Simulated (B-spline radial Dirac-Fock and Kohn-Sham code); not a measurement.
Two-hole binding energies of Lr²⁺

System: Lr²⁺, configuration [Rn] 5f14 7s1.

These are calculated numbers from a radial finite-basis atomic code; the model is relaxed Dirac-Fock hole states (ΔSCF) with Breit and QED corrections and a finite nucleus. U is the two-hole binding energy less the two single-hole energies, the effective repulsion of the holes after relaxation. Each two-hole energy is an average over J within one jj subconfiguration.

```
          holes  E(a) (eV)  E(b) (eV)  E(ab) (eV)  U (eV)
   1s⁻¹ 2p3/2⁻¹   152979.6    22380.4    175877.5   517.5
   1s⁻¹ 3d3/2⁻¹   152979.6     5200.8    158347.3   166.9
   2s⁻¹ 2p1/2⁻¹    30114.6    29125.3     59628.6   388.7
        2p1/2⁻²    29125.3    29125.3     58793.7   543.1
2p1/2⁻¹ 2p3/2⁻¹    29125.3    22380.4     51905.4   399.7
   2s⁻¹ 3p3/2⁻¹    30114.6     5892.8     36148.4   141.1
   2s⁻¹ 3d3/2⁻¹    30114.6     5200.8     35477.0   161.6
   2p3/2⁻¹ 3s⁻¹    22380.4     7957.1     30489.8   152.3
3d3/2⁻¹ 3d5/2⁻¹     5200.8     4901.9     10219.5   116.7
        4d3/2⁻²     1217.5     1217.5           ?       ?
        4d5/2⁻²     1139.6     1139.6      2319.3    40.1
        5p1/2⁻²      451.7      451.7       929.0    25.6
        5p3/2⁻²      335.4      335.4       692.9    22.1
        5d5/2⁻²      184.7      184.7       390.2    20.7
```

**Question.** Give the missing two-hole energy and U.

**Answer.** E(ab) = 2476.3 eV and U = 41.3 eV.

Run: 110 s of CPU time on 1 thread of Neoverse-N1 (shared host), peak memory 0.68 GiB.
